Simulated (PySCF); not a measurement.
CuF₂, SMILES [F][Cu-][F], charge -1, multiplicity 1. Heavy atoms are numbered as in [Cu-:1]([F:2])[F:3].

Geometry optimised at B3LYP-D3(BJ)/def2-TZVPD. The multiplicity is an assumed one; other spin states were not compared.

The numbers are results of PBE0/def2-TZVPD run with PySCF, not measurements.

Mulliken values depend strongly on the basis, most of all with diffuse functions as here. ESP charges are fitted to the potential on shells at 1.4 to 2.0 van der Waals radii. Atomic charges (e), one atom of each kind:

| atom | ESP fit | meta-Löwdin | IAO | Mulliken |
|---|---|---|---|---|
| Cu1 | 0.36 | [?] | 0.63 | 0.35 |
| F2 | -0.68 | [?] | -0.81 | -0.68 |

**Question.** Fill in the missing entries. (An estimate is asked for; the answer gives what the named calculation found.)

**Answer.** 
- Cu1, meta-Löwdin: 0.61
- F2, meta-Löwdin: -0.81
